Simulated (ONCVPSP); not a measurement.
Building the ONCV potential for Sn (LDA (Perdew-Wang 92), scalar-relativistic).

| Property | Result |
| --- | --- |
| Element | Sn (Z = 50) |
| Generator | ONCVPSP 4.0.1 |
| Type | optimised norm-conserving Vanderbilt (ONCV) |
| Functional | LDA (Perdew-Wang 92) |
| Relativity | scalar-relativistic |
| Frozen core | [Kr] |
| Valence charge | 14 |
| Reference configuration | 4d10 5s1 5p3 |
| Partial waves | 5s: rc 2.15 bohr, ncon 4, nbas 8, qcut 3 1/bohr, 2 projectors, debl 2.5 Ha; 5p: rc 2.45 bohr, ncon 5, nbas 8, qcut 3.4 1/bohr, 2 projectors, debl 0.5 Ha; 4d: rc 1.35 bohr, ncon 4, nbas 8, qcut 12.5 1/bohr, 2 projectors, debl 2.2 Ha; f scattering state at 0.27 Ha: rc 2.05 bohr, ncon 5, nbas 8, qcut 5.6 1/bohr, 3 projectors, debl 0.3 Ha |
| Local potential | polynomial inside 0.90 bohr (lpopt 2, dvloc0 0 Ha) |
| Core correction | polynomial model core, fcfact 0.25 |

All-electron outer shells of the reference configuration (LDA (PZ), scalar-relativistic, ld1.x):

| shell | level (eV) | outermost node (bohr) | outermost maximum (bohr) |
| --- | --- | --- | --- |
| 4s | -135.18 | 0.40 | 0.74 |
| 4p | -91.08 | 0.41 | 0.79 |
| 4d | -27.36 | 0.39 | 0.88 |
| 5s | -11.69 | 0.98 | 1.99 |
| 5p | -4.48 | 1.09 | 2.49 |

Calculated quality:

```
Cutoffs needed             : 47 Ha and 56 Ha (the cutoffs (Ha) at which the residual kinetic energy of the hardest occupied pseudo-wave falls to 1 and 0.1 mHa per electron)
Ghost test                 : ghosts flagged at negative energy: s at -74.7 eV, p at -5.9 eV, f at -65.8 eV; GHOST(+) flagged for f at 587.7 eV; a true bound ghost makes a file unfit for plane-wave use
Configuration tests        : 1 of 4 tests not solved or not reliable
rms error of d²Exc/dni dnj : 4.88 mHa without and 1.53 mHa with the model core
```

Generation and tests took about 5.2 s on one core of a shared server CPU.
